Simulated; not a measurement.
Sn, configuration [Kr] 4d9.75 5s2 5p2.25 (fractional occupations, a model configuration).

Method: scalar-relativistic Kohn-Sham, XLYP, spin-polarised, spherical densities, finite nucleus; open shells are filled with parallel spins first (spin-orbit coupling, left out, can overturn this in heavy ions); Fermi nuclear charge, rms radius 4.6519 fm; computed with a radial shooting solver on a logarithmic mesh with Libxc functionals.

Energy parts (hartree):
| part | energy |
|---|---|
| total | -6178.03336 |
| kinetic | 6450.33494 |
| electron-nucleus | -14935.40447 |
| Hartree | 2472.90744 |
| exchange-correlation | -165.87127 |

Orbitals (lengths in bohr, moments of r in powers of bohr):
| orbital | occ. | eigenvalue (hartree) | <r> | <r^2> |
|---|---|---|---|---|
| 1s up | 1 | -1066.513 | 0.02905 | 0.001143 |
| 1s down | 1 | -1066.512 | 0.02905 | 0.001143 |
| 2s up | 1 | -161.0617 | 0.1255 | 0.01857 |
| 2s down | 1 | -161.0588 | 0.1255 | 0.01857 |
| 2p up | 3 | -144.6066 | 0.1096 | 0.01466 |
| 2p down | 3 | -144.6037 | 0.1096 | 0.01466 |
| 3s up | 1 | -31.11988 | 0.3394 | 0.1317 |
| 3s down | 1 | -31.11750 | 0.3394 | 0.1317 |
| 3p up | 3 | -25.74322 | 0.3378 | 0.1324 |
| 3p down | 3 | -25.74050 | 0.3377 | 0.1324 |
| 3d up | 5 | -17.46209 | 0.3146 | 0.1175 |
| 3d down | 5 | -17.45872 | 0.3146 | 0.1175 |
| 4s up | 1 | -4.97490 | 0.8174 | 0.7561 |
| 4s down | 1 | -4.96374 | 0.8174 | 0.7560 |
| 4p up | 3 | -3.34710 | 0.8842 | 0.8936 |
| 4p down | 3 | -3.33582 | 0.8839 | 0.8928 |
| 4d up | 5 | -0.99487 | 1.094 | 1.425 |
| 4d down | 4.75 | -0.98106 | 1.090 | 1.410 |
| 5s up | 1 | -0.41626 | 2.363 | 6.367 |
| 5s down | 1 | -0.37695 | 2.363 | 6.404 |
| 5p up | 2.25 | -0.15554 | 3.138 | 11.50 |
| 5p down | 0 | -0.11874 | 3.285 | 12.77 |

The highest occupied level is 5p up at -4.233 eV. The density falls to 0.001 e/bohr^3 at r = 4.73 bohr. Summed over all electrons, <r^2> = 61.70 bohr^2, which gives a Langevin (diamagnetic) susceptibility term of -48.9 x 10^-6 cm^3/mol. The electron density at the nucleus is 1.967e+05 e/bohr^3 (large components only). Spin moment in Bohr magnetons: 2.5.

The run behind this took 0.2 s (wall time) on one thread (processor not recorded).
